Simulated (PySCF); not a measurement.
Solvent effects on NMR parameters

Mapped SMILES: `[O:1]=[C:2]1[CH2:3][C@@H:4]2[CH2:5][CH2:6][C@H:7]1[C@H:8]2[F:9]` (H(Xn): hydrogen on atom n). Ha(C5), Ha(C6) are cis to C2 on the ring; Ha(C3) is cis to C5 on the ring; Hb(C5), Hb(C6) are trans to C2 on the ring; Hb(C3) is trans to C5 on the ring.

GIAO PBE0/pcSseg-1 in PySCF 2.14.0 with density-fitted response routines on one PBE0-D3(BJ)/def2-SVP conformer, non-relativistic, equivalent nuclei averaged. Solvents enter as an IEF-PCM continuum (benzene with ε = 2.3, water with ε = 78.4) around the gas-phase geometry. Shifts are referred to TMS, CFCl3 computed in the same medium.

In benzene, δ in ppm: C2 218.0, C8 97.2, C7 56.8, C3 47.4, C4 41.3, C5 26.8, C6 23.9, F9 -222.0, H(C8) 4.70, H(C4) 2.40, H(C7) 2.36, Hb(C6) 2.20, Hb(C5) 2.12, Hb(C3) 2.06. Dipole moment 2.37 D.

(1) How does each δ change in the more polar medium?

(2) Which nuclei move most (in ppm), and what does the model miss?

Results:

(1) 
```csv
atoms,environment,"Δδ, water"
C2,ketone carbonyl carbon,+5.2
C8,sp3 CH bonded to F,+0.9
C7,sp3 CH α to a carbonyl,+0.9
C3,sp3 CH2 α to a carbonyl,+1.0
C4,sp3 CH in a ring,+0.7
C5,sp3 CH2 in a ring,+0.3
C6,sp3 CH2 in a ring,+0.4
F9,fluorine on an sp3 carbon,-1.7
H(C8),hydrogen on an sp3 CH bonded to F,+0.17
H(C4),hydrogen on an sp3 CH in a ring,+0.10
H(C7),hydrogen on an sp3 CH α to a carbonyl,+0.03
Hb(C6),hydrogen on an sp3 CH2 in a ring,-0.01
Hb(C5),hydrogen on an sp3 CH2 in a ring,-0.05
Hb(C3),hydrogen on an sp3 CH2 α to a carbonyl,+0.16
```

Changes are relative to benzene. The dipole moment becomes 2.72 D in water.

(2) C2 (ketone carbonyl carbon, +5.2 ppm) in water. A continuum only polarises the solute; specific hydrogen bonds, the anisotropy of aromatic solvents and changes of geometry or conformer are outside it.

Of two timed runs behind this (PBE0/pcSseg-1 NMR shielding; inputs of 18 atoms), the shorter needed 44 s of wall time and the longer 49 s, on one thread (processor not recorded).
